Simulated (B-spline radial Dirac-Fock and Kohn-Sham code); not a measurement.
Photoabsorption cross section of Cf³⁺ by shell

System: Cf³⁺, configuration [Rn] 5f9.

The run's input, task.json:

```json
{"items": [{
  "Z": 98,
  "q": 3,
  "cfg": [[1, 0, 2], [2, 0, 2], [2, 1, 6], [3, 0, 2], [3, 1, 6], [3, 2, 10], [4, 0, 2], [4, 1, 6], [4, 2, 10], [4, 3, 14], [5, 0, 2], [5, 1, 6], [5, 2, 10], [5, 3, 9], [6, 0, 2], [6, 1, 6]],
  "A": 251,
  "rrms": 5.8435,
  "do": ["binding", "quiet", "photo", "scan"],
  "hv": [36.8, 36.9, 40.81, 60, 237.0, 1000, 2984.4, 3070.0, 3360.0, 15000, 17479.3, 30000, 43400.0, 46800.0, 80000, 97200.0]
}]}
```

Command: `python xray_run.py task.json out`

Calculated with a radial B-spline solver, using a relativistic central-field model (Hartree-Slater potential of the initial state, Latter tail, multipole expansion of the photon field, Dirac-Fock thresholds).

Computed thresholds (eV): K 134971.8, L1 26056.3, L2 25144.5, L3 19942.4, M1 6805.4, M2 6391.3, M3 5163.1, M4 4523.0, M5 4286.2, N1 1857.9, N2 1666.9, N3 1333.8, N4 1032.9, N5 973.1, N6 575.1, N7 559.3, O1 458.4, O2 379.0, O3 295.8, O4 177.2, O5 164.6, O6 38.43, O7 36.66, P1 93.90, P2 67.77, P3 53.18.

```
photon energy (eV)  total (b)  K (%)  L (%)  M (%)  N (%)  O (%)  P (%)
                60  1.858e+07      –      –      –      –   91.6    8.4
               237     793300      –      –      –      –   82.2   17.8
              1000  3.128e+06      –      –      –   86.5   12.8    0.6
            2984.4     401500      –      –      –   84.4   14.7    0.9
              3070     376700      –      –      –   84.3   14.8    0.9
              3360     307000      –      –      –   83.9   15.1    1.0
             15000      31260      –      –   74.3   20.3    4.8    0.6
           17479.3      21150      –      –   74.2   20.3    4.8    0.6
             30000      19700      –   73.6   19.5    5.3    1.3    0.2
             43400       7661      –   74.3   19.0    5.2    1.3    0.2
             46800       6297      –   74.4   18.9    5.2    1.3    0.2
             80000       1533      –   74.8   18.6    5.1    1.3    0.2
             97200      912.6      –   74.9   18.5    5.1    1.3    0.2
```
